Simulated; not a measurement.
C7H7O, charge -1, singlet, geometry from GFN2-xTB (a state made from the parent by changing its charge) (a gas-phase anion, which may not be bound at this level); the program with B3LYP5/STO-3G.

The program was given this input:
Input:
```yaml
crystal:
  periodic: [false, false, false]
  atoms:
    - {symbol: C, position_ang: [-2.80440527, -0.31983126, -0.10487125]}
    - {symbol: C, position_ang: [-1.31030712, -0.14421460, -0.03903161]}
    - {symbol: C, position_ang: [-0.45842550, -1.24544328, 0.02167452]}
    - {symbol: C, position_ang: [0.90566386, -1.10456067, 0.06658548]}
    - {symbol: C, position_ang: [1.54906595, 0.17461857, 0.05274247]}
    - {symbol: O, position_ang: [2.80199305, 0.31401844, 0.09373218]}
    - {symbol: C, position_ang: [0.64213935, 1.27991363, -0.01033464]}
    - {symbol: C, position_ang: [-0.72041835, 1.11651886, -0.05453417]}
    - {symbol: H, position_ang: [-3.14599719, -1.06490403, 0.61780869]}
    - {symbol: H, position_ang: [-3.12362154, -0.65598717, -1.09763053]}
    - {symbol: H, position_ang: [-3.31364917, 0.62097561, 0.10767569]}
    - {symbol: H, position_ang: [-0.89468189, -2.24362121, 0.03570709]}
    - {symbol: H, position_ang: [1.53818816, -1.98539958, 0.11611069]}
    - {symbol: H, position_ang: [1.06624796, 2.27906348, -0.02166704]}
    - {symbol: H, position_ang: [-1.36230838, 1.99571769, -0.10124677]}
basis:
  gaussian:
    orbitals: STO-3G
hamiltonian:
  xc: b3lyp5
total_charge: -1
```

What does the program print? Leave out banner, timings and long lists.


```
Functional definition: B3LYP5
672 factors; integrals over basis functions are off by at most 4.6e-5 eV
mean field evaluation 1: about -9289.3217 eV, gradient 3.0e1 eV
mean field evaluation 2: about -9200.2427 eV, gradient 1.4e2 eV
mean field evaluation 4: about -9292.5882 eV, gradient 4.2e0 eV
mean field evaluation 8: about -9292.5436 eV, gradient 3.6e-1 eV
mean field evaluation 16: about -9292.5441 eV, gradient 2.1e-5 eV
mean field -9292.54408029 eV, -341.4946962380 hartree, gradient 2.1e-5 eV, S^2 0.000000; 0 other end points of the search recorded, 0 dependent functions left out
reference -9292.54427924 eV, -341.4947035493 hartree; 29, 29 occupied and 18, 18 virtual orbitals, 672 factors
Total energy: -9292.54427924 eV, -341.4947035493 hartree
```
